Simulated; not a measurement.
Input (B2GP-PLYP/def2-TZVPD):

Input:
```yaml
crystal:
  periodic: [false, false, false]
  atoms:
    - {symbol: Zr, position_ang: [-0.12901265, -0.34696664, -0.23068735]}
    - {symbol: Cl, position_ang: [2.12053874, -0.09767538, -0.39218908]}
    - {symbol: Cl, position_ang: [-0.68304698, -0.61470228, 1.95336255]}
    - {symbol: Cl, position_ang: [-1.13393259, 1.52876977, -1.01837969]}
basis:
  gaussian:
    orbitals: def2-TZVPD
hamiltonian:
  xc: {name: B2GP-PLYP}
total_charge: 1
magnetization: {spin_polarized: false}
correlation: {electrons: outside_noble_gas}
```

Output:

```
Functional definition: B2GP-PLYP
integrals: 0.26 GiB planned
1176 factors; integrals over basis functions are off by at most 1.0e-3 eV
mean field: 1.07 GiB planned
mean field evaluation 1: about -38815.1199 eV, gradient 4.3e1 eV
mean field evaluation 2: about -38815.3795 eV, gradient 4.3e1 eV
mean field evaluation 4: about -38820.3310 eV, gradient 6.6e0 eV
mean field evaluation 8: about -38820.4385 eV, gradient 5.1e-1 eV
mean field evaluation 16: about -38820.4395 eV, gradient 2.7e-4 eV
mean field -38820.43947483 eV, -1426.6248372611 hartree, gradient 1.4e-6 eV, S^2 0.000000; 0 other end points of the search recorded, 0 dependent functions left out
19 core orbitals not correlated
reference -38820.43961547 eV, -1426.6248424295 hartree; 12, 12 occupied and 147, 147 virtual orbitals, 1176 factors
second order -21.03412905 eV of doubles, -0.00000000 eV of singles
Total energy: -38828.01190193 eV, -1426.9031188241 hartree
```

The spin state was set by rule; other spins were not relaxed.
